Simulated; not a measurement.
The bromine ion Br2+, configuration [Ar] 3d9.5 4s2 4p3 5s0.5 (fractional occupations, a model configuration).

All-electron calculation, scalar-relativistic Kohn-Sham, exchange-only LDA, spin-polarised, spherical densities, finite nucleus; open shells are filled with parallel spins first; Fermi nuclear charge, rms radius 4.1629 fm. Program: a radial shooting solver on a logarithmic mesh with Libxc functionals.

Energy parts (hartree):
total: -2597.33664
kinetic: 2654.96622
electron-nucleus: -6233.22741
Hartree: 1065.49550
exchange: -84.57095

Orbitals (lengths in bohr, moments of r in powers of bohr; <r^-3> diverges for s and p1/2):
orbital	occ.	eigenvalue (hartree)	<r>	<r^-3>	<r^2>
1s up	1	-489.8174	0.04280	-	0.002467
1s down	1	-489.8064	0.04280	-	0.002467
2s up	1	-64.85238	0.1898	-	0.04249
2s down	1	-64.82443	0.1898	-	0.04248
2p up	3	-57.40136	0.1656	1354	0.03356
2p down	3	-57.37546	0.1656	1354	0.03355
3s up	1	-9.91018	0.5504	-	0.3485
3s down	1	-9.86410	0.5502	-	0.3481
3p up	3	-7.55562	0.5617	199.6	0.3696
3p down	3	-7.50776	0.5612	199.6	0.3686
3d up	5	-3.65037	0.5813	23.88	0.4173
3d down	4.5	-3.59677	0.5787	23.98	0.4124
4s up	1	-1.69423	1.548	-	2.716
4s down	1	-1.54317	1.543	-	2.707
4p up	3	-1.17126	1.780	21.18	3.626
4p down	0	-1.01797	1.792	21.30	3.689
5s up	0.5	-0.49479	3.780	-	16.01
5s down	0	-0.39957	4.006	-	18.06

The highest occupied level is 5s up at -13.464 eV. The configuration is held as typed, so some empty levels lie below it. The spin density at the nucleus is 2.064 e/bohr^3 (1s -0.448, 2s -0.655, 3s 0.249, 4s -1.122, 5s 4.041). Spin moment in Bohr magnetons: 4.

The run behind this took 0.17 s of wall time on one thread (processor not recorded).
